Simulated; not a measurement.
Fl I, 114 electrons, occupied as [Rn] 5f14 6d10 7s2 7p2 (a chosen configuration; the ground configuration is not known).

All-electron calculation, scalar-relativistic Kohn-Sham, revPBE, spin-polarised, spherical densities, finite nucleus; open shells are filled with parallel spins first (spin-orbit coupling, left out, can overturn this in heavy ions); Fermi nuclear charge, rms radius 6.1 fm (estimated from 0.836 A^(1/3) + 0.57 fm). Program: a radial shooting solver on a logarithmic mesh with Libxc functionals.

Energy parts (hartree):
| part | energy |
|---|---|
| total | -49231.8404 |
| kinetic | 66231.3077 |
| electron-nucleus | -132160.5936 |
| Hartree | 17404.9636 |
| exchange-correlation | -707.5181 |

Orbitals (lengths in bohr, moments of r in powers of bohr; <r^-3> diverges for s and p1/2; r(max) is where P^2 peaks):
orbital  occ.  eigenvalue (hartree)       <r>  <r^-3>   <1/r>    r(max)
1s up       1             -7417.167  0.009468       -   196.3  0.005007
1s down     1             -7417.166  0.009468       -   196.3  0.005007
2s up       1             -1523.752   0.03979       -   46.33   0.03307
2s down     1             -1523.752   0.03979       -   46.33   0.03307
2p up       3             -1129.371   0.04059  126700   32.17   0.03107
2p down     3             -1129.371   0.04059  126700   32.17   0.03107
3s up       1             -410.2509    0.1042       -   16.41   0.09615
3s down     1             -410.2507    0.1042       -   16.41   0.09615
3p up       3             -305.3258    0.1145   33620   12.60    0.1054
3p down     3             -305.3256    0.1145   33620   12.60    0.1054
3d up       5             -244.0179    0.1059    2867   11.29   0.08758
3d down     5             -244.0178    0.1059    2867   11.29   0.08758
4s up       1             -118.2908    0.2221       -   7.157    0.2134
4s down     1             -118.2906    0.2221       -   7.157    0.2134
4p up       3             -84.37429    0.2511    9840   5.741    0.2406
4p down     3             -84.37402    0.2511    9840   5.741    0.2406
4d up       5             -61.06865    0.2595   793.2   5.123    0.2436
4d down     5             -61.06838    0.2595   793.2   5.123    0.2436
4f up       7             -39.76484    0.2458   186.2   4.755    0.2049
4f down     7             -39.76458    0.2458   186.2   4.755    0.2049
5s up       1             -31.26547    0.4371       -   3.396    0.4243
5s down     1             -31.26498    0.4371       -   3.396    0.4243
5p up       3             -19.93402    0.5083    2847   2.750    0.4889
5p down     3             -19.93358    0.5083    2847   2.750    0.4889
5d up       5             -11.38955    0.5719   204.1   2.352    0.5370
5d down     5             -11.38895    0.5719   204.1   2.352    0.5370
5f up       7              -3.61229    0.6724   35.83   1.925    0.5881
5f down     7              -3.61144    0.6724   35.83   1.925    0.5881
6s up       1              -5.96076    0.8827       -   1.561    0.8345
6s down     1              -5.95943    0.8828       -   1.561    0.8345
6p up       3              -2.84266     1.106   595.4   1.195     1.015
6p down     3              -2.84202     1.105   595.4   1.195     1.016
6d up       5              -0.62839     1.552   25.91  0.8352     1.295
6d down     5              -0.62052     1.536   26.39  0.8425     1.293
7s up       1              -0.57506     2.181       -  0.5871     1.892
7s down     1              -0.54741     2.150       -  0.5973     1.873
7p up       2              -0.13145     3.557   40.32  0.3525     2.852
7p down     0              -0.08794     3.594   40.63  0.3509     2.829

The highest occupied level is 7p up at -3.577 eV. The spin density at the nucleus is -123.8 e/bohr^3 (1s -2.5, 2s 1.3, 3s 0.6, 4s 0.0, 5s 0.8, 6s 3.4, 7s -127.5).

Run on one thread of a shared host, so times are rough (Arm Neoverse V2): 0.37 s of CPU time, 0.37 s wall, 15 iterations on 2440 mesh points.
